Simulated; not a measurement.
Reactions of C$_{2}$H$_{6}$AlBO, SMILES `[AlH2][O]B1CC1`.

Calculated with an electronic-structure code (gas phase, PBE0-D4/def2-TZVP geometries, no zero-point term in ΔE). CBS: MP2 limit from def2 TZ/QZ plus the TZ coupled-cluster correction, frozen cores. This one scheme is used for every species. Double bonds are as drawn, so ΔE can hold a change between cis and trans. Functionals use def2-TZVPP. Each species was taken in one conformer, which may not be the lowest.

```
                                                               reaction  B2PLYP (kJ/mol)  CCSD(T)/CBS(def2) (kJ/mol)
`[AlH2][O]B1CC1` + `O[SiH2]N[SiH3]` → `O[SiH2]N[SiH2][AlH2]` + `OB1CC1`              161                         154
                  `[AlH2][O]B1CC1` + `FBF` → `F[B](F)[AlH2]` + `OB1CC1`              184                         180
                   `[AlH2][O]B1CC1` + `CCN` → `CC[NH][AlH2]` + `OB1CC1`               47                          45
          `[AlH2][O]B1CC1` + `CC(=N)O` → `C/C(O)=[N]\[AlH2]` + `OB1CC1`               53                          55
            `[AlH2][O]B1CC1` + `F/C=C\S` → `F/C=C/[S][AlH2]` + `OB1CC1`               50                          40
```

Largest T1 diagnostic: 0.014, for `C/C(O)=[N]\[AlH2]`.

Wall times of runs on species here (4 to 13 atoms): PBE0-D4/def2-TZVPP single point (12 runs), 0.6 to 4.7 s each; CCSD(T)/def2-TZVPP single point (12 runs), 4.1 s to 10 min each. They ran on 2 to 4 threads of various AMD EPYC and Arm Neoverse processors (where recorded). Some hosts were shared with other jobs. The program was a development build.
